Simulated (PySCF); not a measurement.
Si(H)(F)(OMe)(NH2) (CH₆FNOSi), SMILES CO[SiH](N)F.

Geometry optimised at B3LYP-D3(BJ)/def2-SVP. This is a generated structure with no PubChem entry under its InChIKey; it may be hypothetical. The values are those of a single conformer.

Two levels are set side by side: PBE/def2-TZVP (PySCF) and PBE0/def2-TZVP (PySCF). Same geometry, gas phase. Differences are taken from unrounded values.

| quantity | PBE0 |
|---|---|
| orbital gap (eV) | 8.88 |
| highest occupied level (eV) | -7.96 |
| lowest empty level (eV) | 0.93 |
| dipole moment (D) | 0.98 |
| mean polarisability (bohr³) | 46.6 |

Task: What does PBE give, and how far is it from PBE0? (An estimate is asked for; the answer gives what the named calculation found.)

Result: 
```json
[
 {"quantity": "orbital gap (eV)", "PBE": "6.53", "PBE minus PBE0": "-2.36"},
 {"quantity": "highest occupied level (eV)", "PBE": "-6.44", "PBE minus PBE0": "1.52"},
 {"quantity": "lowest empty level (eV)", "PBE": "0.09", "PBE minus PBE0": "-0.84"},
 {"quantity": "dipole moment (D)", "PBE": "1.00", "PBE minus PBE0": "0.03"},
 {"quantity": "mean polarisability (bohr³)", "PBE": "48.9", "PBE minus PBE0": "2.4"}
]
```

PBE's occupied levels lie high since its potential decays too fast outside the molecule; exact exchange lowers them and widens the gap. PBE's more diffuse valence density responds more strongly to a field. Differences between two approximate levels are no errors against the true value.

Rough cost on one machine, each run with all the roots and properties that it gave: PBE0 against PBE within a factor of 2.
